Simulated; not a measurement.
Isoelectronic series with 2 electrons, all held in the configuration [He], which need not be the ground one along the series. Calculated with a radial shooting solver on a logarithmic mesh with Libxc functionals: scalar-relativistic Kohn-Sham, PBE, spin-unpolarised, spherical densities, point nucleus. Total energies (hartree) and orbital eigenvalues (hartree):

ion,E (hartree),1s
Ni26+,-774.41144,-372.0401
Kr34+,-1295.82038,-628.1427
Ru42+,-1959.72233,-955.3220
Te50+,-2774.30712,-1357.618
Nd58+,-3750.5056,-1840.428
Er66+,-4902.8626,-2410.936
Os74+,-6250.9001,-3078.784
Po82+,-7821.3296,-3857.161
U90+,-9651.8455,-4764.667
Fm98+,-11798.1290,-5828.751
Hs106+,-14348.1714,-7092.731
Lv114+,-17456.2808,-8632.432

Timing: 12 timed runs behind this took 0.01 to 0.02 s of wall time each (median 0.02 s), on one thread (processor not recorded).
